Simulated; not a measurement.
Gas-phase electronic energies from the program, PBE0-D4/def2-TZVP geometries. CCSD(T)/CBS is the MP2 limit (def2-TZVPP, def2-QZVPP) plus CCSD(T) − MP2 in def2-TZVPP, frozen cores. This one scheme is used for every species. Functionals use def2-TZVPP. B3LYP here is the variant with VWN-RPA as its local correlation; programs differ in this. Each species was taken in one conformer, which may not be the lowest.

Reaction (cleavage of the Si–Al bond): `C[O][Al]([NH2])[SiH3]` + `C=NCS` → `C=NCS[SiH3]` + `C[O][AlH][NH2]`

`C[O][Al]([NH2])[SiH3]`:

```xyz
13

C     1.414    0.260   -1.865
O     0.694    0.986   -0.917
Al   -0.297    0.578    0.390
N    -0.995    1.911    1.308
Si   -0.736   -1.755    0.974
H     1.319   -0.826   -1.731
H     1.067    0.504   -2.875
H     2.479    0.511   -1.807
H    -0.849    2.888    1.114
H    -1.599    1.794    2.104
H    -1.632   -1.874    2.159
H    -1.387   -2.490   -0.149
H     0.523   -2.488    1.295
```

`C=NCS`:

Cartesian coordinates in Å:
```
C -1.139 -0.640 0.890
N -0.295 0.269 0.681
C 0.746 0.004 -0.274
S 0.596 1.060 -1.738
H -1.114 -1.614 0.382
H -1.943 -0.467 1.604
H 1.712 0.188 0.198
H 0.734 -1.024 -0.664
H 0.703 2.225 -1.079
```

`C=NCS[SiH3]`:

Z-matrix (Å, degrees):
```
C
N 1 1.433
S 1 1.824 2 110.1
H 1 1.092 2 108.6 3 118.3
H 1 1.098 2 113.9 3 -119.6
C 2 1.258 1 118.4 3 117.4
Si 3 2.140 1 98.5 2 41.0
H 6 1.089 2 119.2 1 -179.2
H 6 1.098 2 123.1 1 0.6
H 7 1.482 3 114.0 1 -76.4
H 7 1.485 3 110.7 1 48.5
H 7 1.486 3 103.2 1 165.9
```

`C[O][AlH][NH2]`:

```xyz
10

C    -1.495    0.645   -1.106
O    -0.281    0.542   -0.427
Al    0.433   -0.630    0.554
N     2.037   -0.281    1.192
H    -1.320    0.763   -2.181
H    -2.137   -0.234   -0.964
H    -2.050    1.524   -0.760
H    -0.303   -1.986    0.891
H     2.557   -0.904    1.786
H     2.560    0.561    1.017
```

| level | ΔE (kJ/mol) | difference from CCSD(T)/CBS |
| --- | --- | --- |
| PBE-D4 | -38.2 | 11.2 |
| r2SCAN-D4 | -46.9 | 2.5 |
| PBE0-D4 | -41.9 | 7.5 |
| B3LYP-D4 | -48.2 | 1.2 |
| ωB97X-V | -47.9 | 1.5 |
| PBE | -34.9 | 14.5 |
| r2SCAN | -46.2 | 3.2 |
| PBE0 | -39.2 | 10.2 |
| HF/def2-TZVPP | -52.0 | -2.6 |
| MP2/def2-TZVPP | -58.2 | -8.8 |
| SCS-MP2/def2-TZVPP | -55.7 | -6.3 |
| CCSD/def2-TZVPP | -45.1 | 4.3 |
| CCSD(T)/def2-TZVPP | -45.6 | 3.8 |
| MP2/def2-QZVPP | -60.6 | -11.2 |
| HF/CBS(def2) | -52.5 | -3.1 |
| CCSD/CBS(def2) | -48.9 | 0.5 |
| CCSD(T)/CBS | -49.4 | 0 |

Largest T1 diagnostic among the species: 0.013.

The D4 term adds −5.6 kJ/mol with B3LYP and −2.6 kJ/mol with PBE0; it sums over pairs of atoms, weighted by their polarisabilities, and B3LYP, whose exchange is more repulsive, gets the larger term. From PBE to PBE0 (25 % exact exchange), in def2-TZVPP and without D4, ΔE moves by −4.3 kJ/mol.

CCSD(T)/CBS has its own doubt, a few kJ/mol and more with outer-core shells, so smaller differences from it don't rank the levels.

Wall-clock times of runs on species here (9 to 13 atoms): PBE-D4/def2-TZVPP single point (4 runs), 2.4 to 7 s each on 2 to 4 threads; r2SCAN-D4/def2-TZVPP single point (4 runs), 4.8 to 10 s each on 2 to 4 threads; wB97X-V/def2-TZVPP single point (4 runs), 7.5 to 15 s each on 2 to 4 threads; CCSD(T)/def2-QZVPP single point, 30 s on one NVIDIA H100 GPU, with 2 threads; PBE0-D4/def2-TZVP relaxation (4 runs), 22 s to 2 min each on 2 to 4 threads; PBE0-D4/def2-TZVP vibrational analysis (2 runs), 1.7 to 3.5 min each on 2 to 4 threads. They ran on various Arm Neoverse and Intel Xeon processors (where recorded). Some hosts and some GPUs were shared with other jobs. The program was a development build.
